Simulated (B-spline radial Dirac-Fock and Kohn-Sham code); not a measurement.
Model: independent-particle rates on relativistic LDA orbitals of the hole state (multipoles up to L = 3, Coulomb Auger matrix elements, transition energies from Dirac-Fock). Program: a B-spline atomic structure program. Free neutral atoms.

**Question.** Order these holes by natural width, smallest first.
A. W K (1s)
B. Hs M5 (3d5/2)
C. Sb M5 (3d5/2)
D. Lu M4 (3d3/2)
E. Cf M4 (3d3/2)

**Answer.** C (0.539 eV), D (2.54 eV), E (4.55 eV), B (5.75 eV), A (38.8 eV).

Values without a named source are computed, but for edge energies of neutral atoms, which are taken from tables.
